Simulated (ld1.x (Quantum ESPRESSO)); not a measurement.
# Building the ultrasoft potential for einsteinium (Es) (BP86, non-relativistic).

ld1.x (Quantum ESPRESSO) 7.5 was run on this input:

```
&input
   title='Es', zed=99., rel=0, dft='BP', iswitch=3,
   config='[Rn] 5f10 6d1 7s2 7p0',
   nld=3, rlderiv=2.60, eminld=-5.0, emaxld=5.0, deld=0.02
 /
 &inputp
   pseudotype=3, tm=.true., lloc=-1, rcloc=2.30,
   nlcc=.false.,
   which_augfun='PSQ', rmatch_augfun_nc=.true.,
   file_pseudopw='Es.UPF', file_wfcaegen='ae.wfc', file_wfcncgen='nc.wfc', file_beta='beta', file_chi='chi', file_wfcusgen='us.wfc'
 /
6
6S  1  0   2.00   0.00  1.95  2.00  0.0
7S  2  0   2.00   0.00  1.95  2.00  0.0
6P  2  1   6.00   0.00  2.20  2.35  0.0
7P  3  1   0.00   0.00  2.20  2.35  0.0
6D  3  2   1.00   0.00  2.20  2.40  0.0
6D  3  2   0.00   0.10  2.20  2.40  0.0
 &test
   configts(1)='6s2 6p6 6d1 7s2 7p0'
 /
```

Command:

```bash
ld1.x < Es.in > Es.out
```

Output (shortened: banner, matrices, multipoles, cross overlaps and the repeated all-electron block are left out):

```
[... start of the log left out ...]
     s(5S/5S) =  1.000000  <r> =   0.6716  <r2> =    0.5033  r(max) =   0.6407
     s(5P/5P) =  1.000000  <r> =   0.6954  <r2> =    0.5420  r(max) =   0.6570
     s(4D/4D) =  1.000000  <r> =   0.3238  <r2> =    0.1202  r(max) =   0.2989
     s(6S/6S) =  1.000000  <r> =   1.5161  <r2> =    2.5685  r(max) =   1.3735
     s(5D/5D) =  1.000000  <r> =   0.7588  <r2> =    0.6528  r(max) =   0.6907
     s(4F/4F) =  1.000000  <r> =   0.3055  <r2> =    0.1081  r(max) =   0.2509
     s(6P/6P) =  1.000000  <r> =   1.7082  <r2> =    3.2886  r(max) =   1.4991
     s(5F/5F) =  1.000000  <r> =   1.0217  <r2> =    1.2533  r(max) =   0.8024
     s(6D/6D) =  1.000000  <r> =   2.7859  <r2> =    9.3410  r(max) =   2.0491
     s(7S/7S) =  1.000000  <r> =   4.3801  <r2> =   21.6522  r(max) =   3.7336
     s(7P/7P) =  1.000000  <r> =   5.6960  <r2> =   37.0275  r(max) =   4.7941

     ------------------------ End of All-electron run ------------------------

     --------------------- Generating US pseudopotential ---------------------

      Generating local potential from pseudized AE potential:
      Matching radius rcloc =   2.3000

      Local pseudo, rcloc= 2.293 Estimated cut-off energy=     4.79 Ry
      Wfc-us  6S rcutus= 2.024  Estimated cut-off energy=    12.88 Ry
      Wfc-us  7S rcutus= 2.024  Estimated cut-off energy=    23.38 Ry
      Wfc-us  6P rcutus= 2.351  Estimated cut-off energy=    15.16 Ry
      Wfc-us  7P rcutus= 2.351  Estimated cut-off energy=    26.17 Ry
      Wfc-us  6D rcutus= 2.411  Estimated cut-off energy=    19.43 Ry
      Wfc-us  6D rcutus= 2.411  Estimated cut-off energy=    20.34 Ry

     Q pseudized with Bessel functions
     Expected ecutrho=      87.3991 due to l1=  2   l2=  2

 %%%%%%%%%%%%%%%%%%%%%%%%%%%%%%%%%%%%%%%%%%%%%%%%%%%%%%%%%%%%%%%%%%%%%%%%%%%%%%
     Error in routine chargeps (1):
     negative rho
 %%%%%%%%%%%%%%%%%%%%%%%%%%%%%%%%%%%%%%%%%%%%%%%%%%%%%%%%%%%%%%%%%%%%%%%%%%%%%%

     stopping ...
```

The run stopped because the spherical valence density built from the smooth waves and the augmentation charge turned negative at some radius.

The run took about 0.2 s on one core of a shared server CPU.
